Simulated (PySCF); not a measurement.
Excited states between 380 and 750 nm. Vertical TDDFT excitations of isolated species (PySCF; the level stands beside each; core orbitals frozen in the response), one conformer each, no solvent. Atoms past krypton carry core potentials; spin–orbit coupling is left out.

1. `O=C1[SiH2]C[C@@]2(F)C[C@@]12F`
2. `CC(=O)C1=C[SiH2]C1(F)F`
3. `FC(F)(F)C[P@@H](=O)C`
4. `FC(F)c1ccc([SiH3])o1`
5. `C1=C\CC/C=C\CC/1`
6. `[H][Pd+]1234(<-[PH3])<-[cH]5[cH]->1[cH]->2[cH-]->3[cH]->45`

**Question.** For which of them does the calculation put a singlet between 380 and 750 nm?

**Answer.** 6.

1. (CAM-B3LYP/def2-SVPD on a GFN2-xTB geometry) 361 nm (f 0.001); 203 nm (f 0.061); 195 nm (f 0.031); 186 nm (f 0.012); 180 nm (f 0.030). No computed singlet lies in the visible range (380 to 750 nm); the lowest, at 361 nm, stands 0.17 eV above its violet end (3.26 eV); a Tamm–Dancoff triplet lies at 441 nm, without intensity as long as spin–orbit coupling is left out.
2. (CAM-B3LYP/def2-SVPD on a GFN2-xTB geometry) 346 nm (f 0.000); 229 nm (f 0.000); 209 nm (f 0.226); 204 nm (f 0.003); 183 nm (f 0.120). No computed singlet lies in the visible range (380 to 750 nm); the lowest, at 346 nm, stands 0.32 eV above its violet end (3.26 eV); a Tamm–Dancoff triplet lies at 398 nm, without intensity as long as spin–orbit coupling is left out.
3. (CAM-B3LYP/def2-SVPD on a GFN2-xTB geometry) 166 nm (f 0.007); 165 nm (f 0.009); 154 nm (f 0.023); 153 nm (f 0.005); 151 nm (f 0.008).
4. (CAM-B3LYP/def2-SVPD on a GFN2-xTB geometry) 215 nm (f 0.372); 186 nm (f 0.000); 185 nm (f 0.001); 169 nm (f 0.001); 166 nm (f 0.009).
5. (B3LYP/def2-SVPD on a PBE0-D3(BJ)/def2-SVP geometry) 219 nm (f 0.000); 208 nm (f 0.015); 201 nm (f 0.000); 190 nm (f 0.041); 186 nm (f 0.000).
6. (CAM-B3LYP/def2-SVPD on a PBE0-D3(BJ)/def2-SVP geometry) 437 nm (f 0.000); 309 nm (f 0.023); 271 nm (f 0.000); 265 nm (f 0.074); 244 nm (f 0.000). S1 lies in the visible range (380 to 750 nm), at 437 nm, dark in the vertical dipole picture (f under 0.0005); light of that wavelength is violet to blue, and its complementary colour is yellow-green to yellow; a Tamm–Dancoff triplet lies at 501 nm, without intensity as long as spin–orbit coupling is left out.

Wall-clock times: TDDFT CAM-B3LYP/def2-SVPD (5 runs, 14 to 16 atoms), 31 s to 7.6 min each; TDDFT B3LYP/def2-SVPD (20 atoms), 4 min. They ran on one thread of various AMD EPYC, Arm Neoverse and Intel Xeon processors (where recorded). This isn't a like-for-like benchmark. Some hosts were shared, so the times are rough.
